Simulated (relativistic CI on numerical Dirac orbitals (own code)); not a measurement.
**Forbidden lines of Md⁹⁷⁺**

Method of calculation: Dirac-Coulomb-Breit CI, KLI orbitals optimised for each configuration, model QED (radiative potential, 1s self-energy scaled to tabulated hydrogen-like ionisation energies), unscaled Slater integrals (own radial code, finite nucleus).

Configuration list (outside the closed core 1s2): 2s2, 2s 2p, 2p2, 2p 3s, 2p 3p, 2s 3s, 2s 3p, 2s 3d, 2s 4s, 2s 4p, 2s 4d, 2s 4f, 2s 5s, 2s 5p, 3s2, 2s 5d, 2s 5f, 2s 5g, 3s 3p, 3p2. Levels of other configurations are missing.

```
λ vac (Å)            Lower             Upper  Type   A (s⁻¹)  E lower (eV)  E upper (eV)
   0.3505  2s 2p 3P°_0 [2]  2s 5f 3F°_2 [60]    E2  1.66e+13         306.7       35680.8
   0.3509  2s 2p 3P°_1 [3]  2s 5f 3F°_3 [59]    E2  2.73e+13         348.0       35680.1
   0.3834  2s 2p 3P°_1 [3]  2s 4f 3F°_3 [41]    E2  3.81e+13         348.0       32683.5
   0.3861  2s 2p 3P°_1 [3]  2s 4p 3P°_2 [35]    E2  4.11e+12         348.0       32462.9
   0.4302  2s 2p 3P°_2 [5]  2s 5f 3F°_4 [61]    E2  3.33e+13        6906.2       35726.7
   0.4323  2s 2p 1P°_1 [6]  2s 5f 1F°_3 [63]    E2  2.82e+13        7048.2       35728.0
   0.4719     2s2 1S_0 [1]   2s 3d 1D_2 [26]    E2  1.23e+14           0.0       26275.0
   0.4793  2s 2p 3P°_2 [5]  2s 4f 3F°_4 [45]    E2  4.90e+13        6906.2       32774.1
   0.4819  2s 2p 1P°_1 [6]  2s 4f 1F°_3 [46]    E2  4.15e+13        7048.2       32776.4
   0.4872  2s 2p 3P°_0 [2]  2s 3p 3P°_2 [19]    E2  5.06e+12         306.7       25754.1
   0.4880  2s 2p 3P°_1 [3]  2s 3p 3P°_2 [19]    E2  7.73e+12         348.0       25754.1
   0.6578  2s 2p 3P°_2 [5]  2s 3p 3P°_2 [19]    E2  7.49e+12        6906.2       25754.1
   0.6628  2s 2p 1P°_1 [6]  2s 3p 3P°_2 [19]    E2  3.07e+12        7048.2       25754.1
   0.7341  2s 2p 3P°_2 [5]  2s 3p 3P°_0 [14]    E2  1.93e+13        6906.2       23795.0
   0.7403  2s 2p 1P°_1 [6]  2s 3p 3P°_0 [14]    M1  1.82e+12        7048.2       23795.0
   1.2492  2s 3d 3D_2 [22]   2s 5g 3G_4 [62]    E2  9.05e+12       25802.4       35727.5
   1.3045  2s 3d 3D_3 [25]   2s 5g 3G_5 [65]    E2  9.77e+12       26250.4       35755.0
   1.3078  2s 3d 1D_2 [26]   2s 5g 1G_4 [66]    E2  8.94e+12       26275.0       35755.4
   1.8905  2s 2p 3P°_1 [3]   2s 2p 3P°_2 [5]    E2  2.58e+10         348.0        6906.2
   1.8905  2s 2p 3P°_1 [3]   2s 2p 3P°_2 [5]    M1  1.16e+12         348.0        6906.2
```

Terms are leading LS components. Brackets give the number of a level in order of energy, since labels repeat. The list gives strong lines, with weight on those to low levels, among the lowest 66 of 76 levels, so that lines to higher ones, which can be the strongest, are missing. Levels whose partners in the same complex of configurations lie outside the list can be far off, and so can their lines. Rates are taken at the computed energies, electric ones in the length gauge.

At this charge energies of transitions that change n are usually good to better than 1 %, and those within a shell (Δn = 0) to a few per cent.

LS names give the leading component of a level, which can be under half, so a name can repeat, a term be missing and a line seem to break the LS rules.

Run time: the run behind this took 1.5 s of wall time on one thread (processor not recorded).
